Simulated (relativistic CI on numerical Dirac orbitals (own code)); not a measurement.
## Md⁴⁴⁺: q coefficients and field-shift factors

These numbers are calculated, not measured: Dirac-Coulomb-Breit CI, orbitals from a KLI potential per configuration, derivatives by finite differences, unscaled Slater integrals, QED left out (own radial code, finite nucleus).

Configuration list (outside the closed core [Ar] 3d10): 4s²4p⁶4d¹⁰4f¹¹, 4s²4p⁶4d⁹4f¹², 4s²4p⁶4d¹⁰4f¹⁰5s, 4s²4p⁶4d⁸4f¹³, 4s²4p⁶4d¹⁰4f⁹5s², 4s²4p⁵4d¹⁰4f¹², 4s²4p⁴4d¹⁰4f¹³, 4s4p⁶4d¹⁰4f¹². Levels of other configurations are missing.

With x = (α/α₀)² − 1 an excitation energy changes as ω = ω₀ + qx; K = 2q/ω₀ is the relative enhancement. Terms are leading LS components, so labels can repeat. The field-shift factor is F = δν/δ⟨r²⟩ for the transition from the lowest level.

Lowest level 4s²4p⁶4d¹⁰4f¹¹ ⁴I°15/2.

| Level | ω₀ (cm⁻¹) | q (cm⁻¹) | K | F (GHz/fm²) |
| --- | --- | --- | --- | --- |
| 4s²4p⁶4d¹⁰4f¹¹ ²G°9/2 | 40651 | -2176 | -0.107 | 1.11 |
| 4s²4p⁶4d¹⁰4f¹¹ ²H°11/2 | 57214 | 2089 | 0.073 | 2.47 |
| 4s²4p⁶4d¹⁰4f¹¹ ²P°3/2 | 66251 | -420.9 | -0.0127 | 2.38 |
| 4s²4p⁶4d¹⁰4f¹¹ ²D°5/2 | 116893 | 7121 | 0.122 | 5.48 |
| 4s²4p⁶4d¹⁰4f¹¹ ²F°7/2 | 143821 | 12850 | 0.179 | 7.62 |
| 4s²4p⁶4d¹⁰4f¹¹ ⁴I°13/2 | 158386 | 157300 | 1.99 | 29.9 |
| 4s²4p⁶4d¹⁰4f¹¹ ²H°9/2 | 196576 | 158500 | 1.61 | 31.5 |
| 4s²4p⁶4d¹⁰4f¹¹ ⁴G°11/2 | 207538 | 156900 | 1.51 | 31.8 |
| 4s²4p⁶4d¹⁰4f¹¹ ⁴F°7/2 | 211176 | 157200 | 1.49 | 31.8 |
| 4s²4p⁶4d¹⁰4f¹¹ ⁴S°3/2 | 217272 | 159500 | 1.47 | 32.3 |
| 4s²4p⁶4d¹⁰4f¹¹ ²K°15/2 | 219697 | 148600 | 1.35 | 31.1 |
| 4s²4p⁶4d¹⁰4f¹¹ ⁴G°9/2 | 236282 | 160200 | 1.36 | 33.3 |
| 4s²4p⁶4d¹⁰4f¹¹ ²D°5/2 | 243633 | 153600 | 1.26 | 32.5 |

At this charge energies of transitions that change n are usually good to better than 1 %, and those within a shell (Δn = 0) to a few per cent.
